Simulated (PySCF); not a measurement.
**MF anions for M along the sixth-period p block**

PBE0 with double-zeta basis sets in PySCF, for the lowest determinant that a PBE0 search found; no spin–orbit coupling. De refers to high-spin ground-configuration atoms (the charge goes to the atom of lower measured ionisation energy or higher electron affinity, which is not always the lowest computed limit). A positive dipole points towards F; it is taken about the centre of mass and depends on that origin.

```tsv
M	basis	charged atom	state (unpaired electrons)	Re (Å)	ωe (cm⁻¹)	De (eV)	μ (D)
Pb	aug-cc-pVDZ-PP/aug-cc-pVDZ	F−	triplet (π ↑↑)	2.178	401	2.49	-3.22
Bi	aug-cc-pVDZ-PP/aug-cc-pVDZ	F−	doublet (π ↑)	2.141	444	1.57	-2.85
At	aug-cc-pVDZ-PP/aug-cc-pVDZ	F−	doublet (σ ↑)	2.424	276	1.87	-4.19
```

The shortest bond is that of BiF⁻ (2.141 Å), the longest that of AtF⁻ (2.424 Å). PbF⁻ is bound most strongly (2.49 eV) and BiF⁻ least (1.57 eV).

The state changes along the series, so neighbouring rows are not always alike in their bonding.

These are scalar-relativistic numbers at best; spin–orbit coupling would shift them, the dissociation energy most. For an ion De counts to the pair picked by the measured ionisation energies or electron affinities, which need not be the lowest pair at this level. The highest Kohn–Sham level is positive in some of these anions. Much of that is self-interaction error, but it also means that the finite basis helps to hold the extra electron. States were picked by a PBE0 search and need not be the measured ground states.
